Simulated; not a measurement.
Relaxation of [H3Si2]+ (multiplicity 3). Method: CAM-B3LYP/def2-TZVP, unrestricted.

Input:
```yaml
crystal:
  periodic: [false, false, false]
  atoms:
    - { symbol: Si, position_ang: [2.1969, -0.0301, -0.0402] }
    - { symbol: Si, position_ang: [-0.2547, 0.0095, -0.0044] }
    - { symbol: H, position_ang: [-0.6546, 1.384, -0.281] }
    - { symbol: H, position_ang: [-0.5999, -0.447, 1.3383] }
    - { symbol: H, position_ang: [-0.6877, -0.9164, -1.0128] }
basis:
  gaussian: { orbitals: def2-TZVP }
hamiltonian:
  xc: cam_b3lyp
total_charge: 1
magnetization:
  spin_polarized: true
  initial_magnetization: 2
relax:
  f_tol: 0.004
  max_steps: 150
  escape_saddle: false
```

Output:

```
[...]
integrals: 0.03 GiB planned
654 factors; their error is unknown
integrals: 0.06 GiB planned
232 factors; integrals over basis functions are off by at most 1.8e-5 eV
mean field: 0.37 GiB planned
mean field evaluation 1: about -15791.1129 eV, gradient 1.4e1 eV
mean field evaluation 2: about -15792.4627 eV, gradient 9.6e0 eV
mean field evaluation 4: about -15793.0678 eV, gradient 3.9e-1 eV
mean field evaluation 8: about -15793.1184 eV, gradient 7.0e-2 eV
mean field evaluation 16: about -15793.1184 eV, gradient 2.9e-3 eV
mean field evaluation 32: about -15793.1186 eV, gradient 1.4e-7 eV
mean field -15793.11859033 eV, -580.3864032344 hartree, gradient 3.7e-8 eV, S^2 2.006019; 2 other end points of the search recorded, 0 dependent functions left out
the calculation of the forces begins
reference -15793.11870697 eV, -580.3864075207 hartree; 16, 14 occupied and 76, 78 virtual orbitals, 654 factors
relax step   1: F+E_penalty+E_count = -15793.11859033 eV  Δ(F+E_penalty+E_count) = +0.000e0 eV  max|allowed force component| = 9.786e-1 eV/Å  Δτ_max = 0.0000 Å  (152 SCF iters, accepted)
these checks for a lower state are left out or cut short: starts, cluster_reference, orbital_swaps, neighbouring_geometries, increment
integrals: 0.03 GiB planned
654 factors; their error is unknown
integrals: 0.06 GiB planned
232 factors; integrals over basis functions are off by at most 1.7e-5 eV
mean field: 0.37 GiB planned
mean field -15793.21715312 eV, -580.3900253501 hartree, gradient 2.3e-7 eV, S^2 2.006250; 0 other end points of the search recorded, 0 dependent functions left out
the calculation of the forces begins
reference -15793.21727002 eV, -580.3900296460 hartree; 16, 14 occupied and 76, 78 virtual orbitals, 654 factors
relax step   2: F+E_penalty+E_count = -15793.21715312 eV  Δ(F+E_penalty+E_count) = -9.856e-2 eV  max|allowed force component| = 3.828e-1 eV/Å  Δτ_max = 0.1488 Å  (89 SCF iters, accepted)
these checks for a lower state are left out or cut short: starts, cluster_reference, orbital_swaps, neighbouring_geometries, increment
integrals: 0.03 GiB planned
654 factors; their error is unknown
integrals: 0.06 GiB planned
232 factors; integrals over basis functions are off by at most 1.7e-5 eV
mean field: 0.37 GiB planned
mean field evaluation 64: about -15793.2376 eV, gradient 5.9e-2 eV
mean field -15793.23762823 eV, -580.3907777963 hartree, gradient 8.1e-8 eV, S^2 2.006315; 0 other end points of the search recorded, 0 dependent functions left out
the calculation of the forces begins
reference -15793.23774547 eV, -580.3907821048 hartree; 16, 14 occupied and 76, 78 virtual orbitals, 654 factors
relax step   3: F+E_penalty+E_count = -15793.23762823 eV  Δ(F+E_penalty+E_count) = -2.048e-2 eV  max|allowed force component| = 7.799e-2 eV/Å  Δτ_max = 0.0680 Å  (93 SCF iters, accepted)
these checks for a lower state are left out or cut short: starts, cluster_reference, orbital_swaps, neighbouring_geometries, increment
integrals: 0.03 GiB planned
654 factors; their error is unknown
integrals: 0.06 GiB planned
232 factors; integrals over basis functions are off by at most 1.7e-5 eV
mean field: 0.37 GiB planned
mean field -15793.23840918 eV, -580.3908064960 hartree, gradient 8.9e-8 eV, S^2 2.006322; 0 other end points of the search recorded, 0 dependent functions left out
the calculation of the forces begins
reference -15793.23852634 eV, -580.3908108014 hartree; 16, 14 occupied and 76, 78 virtual orbitals, 654 factors
relax step   4: F+E_penalty+E_count = -15793.23840918 eV  Δ(F+E_penalty+E_count) = -7.810e-4 eV  max|allowed force component| = 2.063e-2 eV/Å  Δτ_max = 0.0125 Å  (85 SCF iters, accepted)
these checks for a lower state are left out or cut short: starts, cluster_reference, orbital_swaps, neighbouring_geometries, increment
integrals: 0.03 GiB planned
654 factors; their error is unknown
integrals: 0.06 GiB planned
232 factors; integrals over basis functions are off by at most 1.7e-5 eV
mean field: 0.37 GiB planned
mean field evaluation 96: about -15793.2386 eV, gradient 2.4e-5 eV
mean field -15793.23855625 eV, -580.3908119005 hartree, gradient 5.0e-7 eV, S^2 2.006322; 0 other end points of the search recorded, 0 dependent functions left out
the calculation of the forces begins
reference -15793.23867333 eV, -580.3908162033 hartree; 16, 14 occupied and 76, 78 virtual orbitals, 654 factors
relax step   5: F+E_penalty+E_count = -15793.23855625 eV  Δ(F+E_penalty+E_count) = -1.471e-4 eV  max|allowed force component| = 1.149e-2 eV/Å  Δτ_max = 0.0092 Å  (84 SCF iters, accepted)
these checks for a lower state are left out or cut short: starts, cluster_reference, orbital_swaps, neighbouring_geometries, increment
integrals: 0.03 GiB planned
654 factors; their error is unknown
integrals: 0.06 GiB planned
232 factors; integrals over basis functions are off by at most 1.7e-5 eV
mean field: 0.37 GiB planned
mean field -15793.23859336 eV, -580.3908132645 hartree, gradient 1.7e-7 eV, S^2 2.006319; 0 other end points of the search recorded, 0 dependent functions left out
the calculation of the forces begins
reference -15793.23871040 eV, -580.3908175656 hartree; 16, 14 occupied and 76, 78 virtual orbitals, 654 factors
relax step   6: F+E_penalty+E_count = -15793.23859336 eV  Δ(F+E_penalty+E_count) = -3.712e-5 eV  max|allowed force component| = 8.039e-3 eV/Å  Δτ_max = 0.0052 Å  (83 SCF iters, accepted)
these checks for a lower state are left out or cut short: starts, cluster_reference, orbital_swaps, neighbouring_geometries, increment
integrals: 0.03 GiB planned
654 factors; their error is unknown
integrals: 0.06 GiB planned
232 factors; integrals over basis functions are off by at most 1.7e-5 eV
mean field: 0.37 GiB planned
mean field -15793.23859854 eV, -580.3908134548 hartree, gradient 2.2e-6 eV, S^2 2.006315; 0 other end points of the search recorded, 0 dependent functions left out
the calculation of the forces begins
reference -15793.23871556 eV, -580.3908177551 hartree; 16, 14 occupied and 76, 78 virtual orbitals, 654 factors
relax step   7: F+E_penalty+E_count = -15793.23859854 eV  Δ(F+E_penalty+E_count) = -5.178e-6 eV  max|allowed force component| = 1.375e-3 eV/Å  Δτ_max = 0.0016 Å  (55 SCF iters, accepted)
integrals: 0.03 GiB planned
654 factors; their error is unknown
integrals: 0.06 GiB planned
232 factors; integrals over basis functions are off by at most 1.7e-5 eV
mean field: 0.37 GiB planned
mean field evaluation 128: about -15793.1910 eV, gradient 5.7e-2 eV
mean field evaluation 160: about -15793.2079 eV, gradient 1.2e-1 eV
mean field -15793.23859854 eV, -580.3908134548 hartree, gradient 2.2e-6 eV, S^2 2.006315; 3 other end points of the search recorded, 0 dependent functions left out
the calculation of the forces begins
reference -15793.23871556 eV, -580.3908177551 hartree; 16, 14 occupied and 76, 78 virtual orbitals, 654 factors
Total energy: -15793.23871556 eV, -580.3908177551 hartree
Atom 0 at     2.175490    -0.057595     0.053564 Å, force     0.000850     0.000343     0.000282 eV/Å
Atom 1 at    -0.360652     0.019830    -0.039277 Å, force    -0.000773    -0.001154    -0.001375 eV/Å
Atom 2 at    -0.666714     1.432267    -0.292573 Å, force     0.000294     0.000675     0.000675 eV/Å
Atom 3 at    -0.439241    -0.441041     1.358729 Å, force     0.000117     0.000574     0.001157 eV/Å
Atom 4 at    -0.708883    -0.953460    -1.080543 Å, force    -0.000488    -0.000438    -0.000740 eV/Å
Dipole moment:     0.215726    -0.002466    -0.004290 e Å
```

Vibrations at the relaxed geometry, end of the output:

```
mean field: 0.37 GiB planned
mean field evaluation 224: about -15793.2386 eV, gradient 1.7e-6 eV
mean field -15793.23856731 eV, -580.3908123071 hartree, gradient 1.7e-6 eV, S^2 2.006316; 0 other end points of the search recorded, 0 dependent functions left out
the calculation of the forces begins
reference -15793.23868431 eV, -580.3908166067 hartree; 16, 14 occupied and 76, 78 virtual orbitals, 654 factors
Total energy: -15793.23871561 eV, -580.3908177571 hartree
Atom 0 at     2.175490    -0.057595     0.053564 Å, force     0.000850     0.000345     0.000280 eV/Å
Atom 1 at    -0.360652     0.019830    -0.039276 Å, force    -0.000780    -0.001156    -0.001370 eV/Å
Atom 2 at    -0.666714     1.432267    -0.292573 Å, force     0.000299     0.000676     0.000673 eV/Å
Atom 3 at    -0.439241    -0.441041     1.358729 Å, force     0.000116     0.000572     0.001158 eV/Å
Atom 4 at    -0.708883    -0.953460    -1.080543 Å, force    -0.000485    -0.000437    -0.000741 eV/Å
Dipole moment:     0.215726    -0.002466    -0.004290 e Å
Vibrations: 235.99 337.45 359.57 798.54 910.82 933.99 2270.13 2321.02 2341.14 cm⁻¹, zero-point energy 0.651454 eV
```

Outcome: the intended bonds are there; minimum. At this level the state lies 0.85 eV above the end found at multiplicity 1. <S²> = 2.01. Bonds are judged by distance (1.2 times the sum of covalent radii, 1.32 for bridging hydrogen, 1.5 where pieces are held stiffly; atoms across a flat four-ring of two O, N, S or halogen bridges, and doubly bridged s-block atoms, are not joined).
